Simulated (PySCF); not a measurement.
Rn⁺ (radon, charge +1): UHF calculation

Configuration: [Xe] 4f14 5d10 6s2 6p5, 2P determinant. All numbers are calculated (PySCF 2.14, a scalar-relativistic core potential, in cc-pVDZ-PP with ECP60MDF (4s3p2d, 23 functions)).

| Quantity | Value |
| --- | --- |
| Total energy | -287.137865 hartree |
| One-electron energy | -490.7454 hartree |
| Hartree (Coulomb) energy | 222.8610 hartree |
| Exchange energy | -19.2534 hartree |
| ⟨S²⟩ | 0.7540 |
| ⟨L²⟩ | 2.012 |
| Sum of ⟨r⟩ | 33.39 bohr |
| Sum of ⟨r²⟩ | 59.46 bohr² |
| Traceless quadrupole moment −½Σ⟨3z² − r²⟩ along its main axis | 2.65 e·bohr² |
| Time after the integrals | 0.08 s of wall time on 1 thread of Neoverse-V1 (shared host) |

| shell | electrons | mean orbital energy (eV) | spread (eV) | rms radius, mean of both spins (bohr) |
| --- | --- | --- | --- | --- |
| 5s α | 1 | -236.22 | 0 | 0.829 |
| 5s β | 1 | -235.93 | 0 | 0.829 |
| 5p α | 3 | -160.30 | 0.815 | 0.933 |
| 5p β | 3 | -160.07 | 0.263 | 0.933 |
| 5d α | 5 | -66.430 | 0.939 | 1.15 |
| 5d β | 5 | -66.187 | 0.551 | 1.15 |
| 6s α | 1 | -38.947 | 0 | 2.00 |
| 6s β | 1 | -36.503 | 0 | 2.00 |
| 6p α | 3 | -20.693 | 1.573 | 2.52 |
| 6p β | 2 | -19.550 | 0 | 2.52 |

Energies and moments cover only the electrons outside the core potential. Spin-orbit coupling, absent here, splits the open shell strongly.
